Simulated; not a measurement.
Program: an electronic-structure code.

A structure relaxed at PBE0-D4/def2-TZVP, charge 0, multiplicity 1:

| atom | x (Å) | y (Å) | z (Å) |
| --- | --- | --- | --- |
| C1 | 0.259 | -0.745 | -0.953 |
| Sn2 | -0.204 | 0.492 | 0.690 |
| F3 | -2.088 | 0.599 | 0.950 |
| F4 | 0.409 | -0.283 | 2.318 |
| Br5 | 0.623 | 2.789 | 0.660 |
| H6 | 1.341 | -0.810 | -1.049 |
| H7 | -0.166 | -1.730 | -0.762 |
| H8 | -0.176 | -0.311 | -1.852 |

(1) Give its formula and SMILES.

(2) Point group (tolerance 0.08 Å, 0.16 Å for H)?

(3) Summarise the bond lengths by kind.

Answers

(1) CH3BrF2Sn, `[CH3][Sn]([F])([F])[Br]`.

(2) Cs.

(3) 1 × C–Sn 2.108 Å; 3 × C–H 1.089 Å; 2 × F–Sn 1.905 Å; 1 × Br–Sn 2.442 Å.

Wall-clock time of a run on this molecule: PBE0-D4/def2-TZVP vibrational analysis, 2.6 min. It ran on 4 threads of Arm Neoverse V2. Shared host; development build.
